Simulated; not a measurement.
Consider the redistribution: `C[SiH](C)[SnH3]` + `F[SiH]1[CH2][AlH]1` → `C[SiH](F)[SnH3]` + `C[SiH]1[CH2][AlH]1`.

Isolated molecules relaxed with PBE0-D4/def2-TZVP; ΔE leaves out vibrations. CCSD(T)/CBS adds triple-zeta CCSD(T) − MP2 to the extrapolated MP2 energy (def2 sets, frozen cores). DFT in def2-TZVPP. B3LYP here is the variant with VWN-RPA as its local correlation; programs differ in this. def2 core potentials past Kr. For Sn outer-core shells are correlated without core-valence functions, which leaves a few kJ/mol of doubt a bond.

```json
{"level": "r2SCAN-D4", "ΔE (kcal/mol)": "0.2"}
{"level": "B3LYP-D4", "ΔE (kcal/mol)": "0.3"}
{"level": "ωB97X-V", "ΔE (kcal/mol)": "0.1"}
{"level": "PBE", "ΔE (kcal/mol)": "0.3"}
{"level": "HF/def2-TZVPP", "ΔE (kcal/mol)": "-1.1"}
{"level": "SCS-MP2/def2-TZVPP", "ΔE (kcal/mol)": "0.4"}
{"level": "CCSD/def2-TZVPP", "ΔE (kcal/mol)": "0.2"}
{"level": "MP2/CBS(def2)", "ΔE (kcal/mol)": "1.0"}
```

What does CCSD(T)/CBS give? (An estimate is asked.)

The calculation gave: +0.7 kcal/mol. The listed levels differ from it by -0.5, -0.4, -0.6, -0.4, -1.8, -0.3, -0.5, 0.3 kcal/mol.

Largest T1 diagnostic among the species: 0.013.

In def2-TZVPP, CCSD(T) changes the Hartree–Fock value by +1.5 kcal/mol (the triples alone add +0.2 kcal/mol) and MP2 changes it by +1.9 kcal/mol.

CCSD(T)/CBS has its own doubt, a few kJ/mol and more with outer-core shells, so smaller differences from it don't rank the levels.

Wall-clock times of runs on species here (8 to 14 atoms): PBE0-D4/def2-TZVPP single point (4 runs), 1.4 to 3.3 s each on 2 to 4 threads, plus one NVIDIA H100 GPU for one of the runs; PBE0-D4/def2-TZVP vibrational analysis (2 runs), 95 s to 2.3 min each on 2 threads. They ran on various AMD EPYC and Arm Neoverse processors. The hosts and some GPUs were shared, and the program was a development build.
